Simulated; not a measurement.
Several starts with the same atoms were relaxed. N(SiH3)3. Multiplicity 1 throughout.

Calculation: B3LYP (VWN5)-D3(BJ)/def2-TZVP, restricted as run.

|  | start | first stationary point | final structure | point group | ΔE (kcal/mol) |
|---|---|---|---|---|---|
| A | T-shaped | minimum | same bonds, trigonal planar | C3h | 0.0 |
| B | pyramidal, angles summing to 284° | first-order saddle (Cs; trigonal planar; against the end: another conformation, H–Si–N–Si torsions 27/29/36° against 0/1/60°) | same bonds, trigonal planar | C3h | 0.0 |
| C | trigonal planar | first-order saddle (Cs; trigonal planar; against the end: another conformation, H–Si–N–Si torsions 27/29/36° against 0/1/60°) | same bonds, trigonal planar | C3h | 0.0 |

A symmetric start tends to keep its symmetry and may stop on a saddle point; such points were followed down their imaginary modes. ΔE is the electronic energy of the final structure above the lowest one found. Bonds are judged by distance (1.2 times the sum of covalent radii, 1.32 for bridging hydrogen, 1.5 where pieces are held stiffly; atoms across a flat four-ring of two O, N, S or halogen bridges, and doubly bridged s-block atoms, are not joined). An optimiser finds the nearest stationary point, so a lower structure may exist.
